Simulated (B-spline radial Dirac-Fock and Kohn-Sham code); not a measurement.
## X-ray scattering factor of Cf⁹⁵⁺

System: californium as Cf⁹⁵⁺, configuration 1s2 2s1.

The run's input, task.json:

```json
{"items": [{
  "Z": 98,
  "q": 95,
  "cfg": [[1, 0, 2], [2, 0, 1]],
  "A": 251,
  "rrms": 5.8435,
  "do": ["scatter"],
  "s": [0.0, 0.06, 0.08, 0.1, 0.13, 0.16, 0.2, 0.25, 0.31, 0.39, 0.5, 0.62, 0.78, 0.98, 1.23, 1.54, 1.93, 2.42, 3.04, 3.81, 4.78, 5.99, 7.52],
  "pz": [0, 0.1, 0.14, 0.2, 0.28, 0.39, 0.55, 0.77, 1.1, 1.5, 2.1, 3.0, 4.3, 6.0, 8.4, 12.0, 17.0, 23.0, 33.0, 46.0, 65.0],
  "hv_scatter": [1000, 2000, 10000, 20000, 50000, 100000, 500000, 1000000]
}]}
```

Command: `python xray_run.py task.json out`

Calculated with a radial finite-basis atomic code, using relativistic Hartree-Fock (Dirac-Fock) wave functions, averaged over the configuration. f₀ is the Fourier transform of the spherical electron density, S the Waller-Hartree incoherent function, and s = sin θ/λ. The electron scattering factor follows from the Mott-Bethe formula f_e = 0.023934 Å⁻¹·(Z − f₀)/s².

```csv
s (Å⁻¹),f₀,S,f_e (Å)
0,3.000,0.000,–
0.06,3.000,0.000,631.592
0.08,3.000,0.000,355.271
0.1,3.000,0.000,227.374
0.13,3.000,0.001,134.541
0.16,2.999,0.001,88.818
0.2,2.999,0.002,56.844
0.25,2.998,0.003,36.380
0.31,2.998,0.005,23.661
0.39,2.996,0.008,14.950
0.5,2.994,0.012,9.096
0.62,2.990,0.019,5.916
0.78,2.985,0.030,3.738
0.98,2.976,0.047,2.368
1.23,2.963,0.073,1.503
1.54,2.943,0.112,0.959
1.93,2.911,0.172,0.611
2.42,2.863,0.260,0.389
3.04,2.791,0.385,0.247
3.81,2.687,0.551,0.157
4.78,2.544,0.758,0.100
5.99,2.359,0.986,0.064
7.52,2.138,1.213,0.041
```

f₀ starts at the number of electrons, 3. The sum of ⟨r²⟩ over the electrons is 0.003368 bohr². For an ion f_e diverges as s goes to zero, because of the net charge.
